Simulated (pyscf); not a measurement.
Optimised with ωB97X-D3(BJ)/def2-SVP in PySCF. MP2 and CC: frozen core, UHF for open shells. ΔMP2 is the change of the MP2 total energy from the triple- to the quadruple-zeta basis.

**Question.** For the elementary gas-phase step `[NH2][SiH2]` [doublet] -> `[NH][SiH3]` [doublet] (doublet surface; H–N broken, H–Si formed), what barrier and reaction energy does CCSD(T)/def2-TZVPP + ΔMP2(QZVPP) give, measured from the reactant's lowest minimum found?

**Answer.** ΔE‡ = 2.28 eV, ΔE = +0.96 eV. Zero-point energy shifts the barrier by -0.16 eV. It is a hydrogen shift, with an imaginary mode of 1868i cm⁻¹. One saddle was located; it need not be the lowest between these sides. The CCSD(T) − MP2 part came from the unnamed code, without density fitting, on the same reference.
